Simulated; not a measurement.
Species: C3H7F, SMILES `CC(C)F` (charge 0, multiplicity 1), formula C₃H₇F.

Q: How many basis functions does frozen-core CCSD(T)/cc-pVTZ // B3LYP-D3(BJ)/def2-TZVP use, how many core orbitals are frozen, and how many electrons are correlated?

A: 218 basis functions and 4 frozen orbitals, which leaves 26 correlated electrons. Core time is of the order of minutes.
